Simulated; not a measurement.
`FC(F)C(F)(F)C(F)F`. Total charge 0; spin multiplicity 1.

Cartesian coordinates in Å:
```
F 0.611 -0.908 2.142
C -0.064 -0.847 0.985
F -1.366 -0.607 1.257
C 0.482 0.311 0.142
F 1.743 0.009 -0.213
F 0.499 1.438 0.875
C -0.361 0.573 -1.111
F 0.263 1.472 -1.884
F -0.478 -0.583 -1.801
H 0.026 -1.800 0.457
H -1.357 0.941 -0.850
```

(1) List the harmonic frequencies (cm⁻¹, unscaled) at PBE0-D4/def2-TZVP. (Estimate.)

(2) Is this a minimum?

(3) Give the ideal-gas thermochemistry at 298.15 K and 1 bar (rigid rotor, harmonic oscillator; point group C2, symmetry number 2).

(4) And at 400, 500, 600, 800 and 1000 K?

## Answers

(1) Computed: 67, 77, 146, 231, 249, 275, 326, 419, 441, 572, 574, 617, 805, 868, 1088, 1146, 1147, 1178, 1195, 1260, 1290, 1376, 1384, 1420, 1434, 3112, 3113.

(2) Yes, all 27 modes are real.

(3) Zero-point energy 154.4 kJ/mol; H(298) − E = 178.6 kJ/mol; entropy 375.7 J/(mol·K), of which translation 171.5, rotation 115.2, vibration 88.9; G(298) − E = 66.6 kJ/mol. Modes under 100 cm⁻¹ are hindered rotations or soft bends, so the harmonic entropy is rough.

(4) 
| T (K) | H − E (kJ/mol) | S (J/mol/K) | G − E (kJ/mol) |
| --- | --- | --- | --- |
| 400 | 192.5 | 415.8 | 26.2 |
| 500 | 208.4 | 451.2 | -17.2 |
| 600 | 226.1 | 483.3 | -63.9 |
| 800 | 265.2 | 539.5 | -166.4 |
| 1000 | 307.8 | 586.9 | -279.1 |

Wall times of runs on this molecule (11 atoms): PBE0-D4/def2-TZVP relaxation, 44 s; PBE0-D4/def2-TZVP vibrational analysis, 1.9 min. They ran on one NVIDIA H100 GPU, with 2 threads of AMD EPYC 7R13. The hosts and some GPUs were shared, so the times are rough. The program was a development build.
